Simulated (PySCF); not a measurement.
## A survey of ³¹P NMR shifts

- GIAO PBE0/pcSseg-1 shieldings
- coordinates at the GFN2-xTB level
- code: PySCF
- isolated molecule, one conformer, rapidly exchanging positions averaged, non-relativistic

Shieldings were converted by a linear fit to measured shifts: ³¹P: δ = 270.09 − 0.828σ (rms 18.1 ppm, 64 shifts vs H3PO4, solution or neat liquid). A few per cent of atoms miss by over 2 rms, more outside the fitted compound classes.

(1) Give the ³¹P shifts of `Cc1cpcc2ccccc12`, `CCC[P@@]1(=N)CC[C@@H]1C`, `CC(C)(C)p1cccc1`.

(2) Match the shifts 204.1, 186.3, 100.9, -63.1, -202.0, -227.7 ppm to `Cc1pccc2ccccc12`, `CCCP1C=CCC=C1`, `[SiH3]C1=CP1c1ccsc1`, `Cc1cpc2ccccc2c1`, `CO[SiH2]O[Si@H](P)C[SiH3]`, `CCn1ncpc1Cl`.

## Answers

(1) 
```json
{"compound": "Cc1cpcc2ccccc12", "environment": "phosphorus bonded to 2 C, in a 6-membered ring", "δ (ppm)": "184.3"}
{"compound": "CCC[P@@]1(=N)CC[C@@H]1C", "environment": "phosphorus bonded to 3 C, N, in a 4-membered ring", "δ (ppm)": "21.3"}
{"compound": "CC(C)(C)p1cccc1", "environment": "ring phosphorus", "δ (ppm)": "30.2"}
```

(2) 204.1: Cc1cpc2ccccc2c1 (phosphorus bonded to 2 C, in a 6-membered ring); 186.3: Cc1pccc2ccccc12 (phosphorus bonded to 2 C, in a 6-membered ring); 100.9: CCn1ncpc1Cl (phosphorus bonded to 2 C, in a 5-membered ring); -63.1: CCCP1C=CCC=C1 (phosphorus bonded to 3 C, in a 6-membered ring); -202.0: [SiH3]C1=CP1c1ccsc1 (phosphorus bonded to 3 C, in a 3-membered ring); -227.7: CO[SiH2]O[Si@H](P)C[SiH3] (phosphorus bonded to Si, 2 H).

Time and hardware: 9 timed runs behind this (PBE0/pcSseg-1 NMR shielding; inputs of 14 to 25 atoms) needed 38 s to 2.7 min of wall time each (median 59 s), on one thread of various Arm Neoverse and Intel Xeon processors (where recorded). Some hosts were shared, so the times are rough.
